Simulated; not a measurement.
Ionisation ladder of einsteinium, from Es LXXIV to Es LXXVI. Each ion is in the ground configuration listed by NIST, and IE = E(next ion) - E(this ion). Method: Dirac Kohn-Sham, PBE, spin-unpolarised, spherical densities, finite nucleus; open shells are shared between the two j in proportion to 2j + 1; Fermi nuclear charge, rms radius 5.85 fm (estimated from 0.836 A^(1/3) + 0.57 fm); computed with a radial shooting solver on a logarithmic mesh with Libxc functionals.

| species | configuration | E (hartree) | IE, Delta-SCF (eV) | -e(HOMO) (eV) | HOMO | <r> HOMO (bohr) | IE, NIST (eV) | kind | error (eV) |
|---|---|---|---|---|---|---|---|---|---|
| Es LXXIV | [Ar] 3d8 | -28463.8230 | 9457.8 | 9249.3 | 3d5/2 | 0.123 | 9330 | theory | +127.8 |
| Es LXXV | [Ar] 3d7 | -28116.2554 | 9651.4 | 9440.6 | 3d5/2 | 0.122 | 9530 | theory | +121.4 |
| Es LXXVI | [Ar] 3d6 | -27761.5734 | 9846.4 | 9633.4 | 3d5/2 | 0.121 | 9720 | theory | +126.4 |

Reference values: NIST Atomic Spectra Database (exp. = measured, semi-emp. = semi-empirical, theory = theoretical value adopted there). The ionisation energy per charge of the ion left behind rises most, in proportion, at Es LXXV ([Ar] 3d7), from 127.81 to 128.69 eV. Spin polarisation and multiplet splitting are left out, so open shells lie too high by an amount that depends on their filling. Sharing an open shell by 2j + 1 raises it above the true ground level by a part of the spin-orbit splitting, which enters the differences from NIST.

Beside tabulated values, note that spin-unpolarised runs miss the spin-polarisation part of the exchange energy of open shells.

Timing: 4 timed runs behind this took 0.05 to 2.4 s of wall time each, on one thread (processor not recorded).
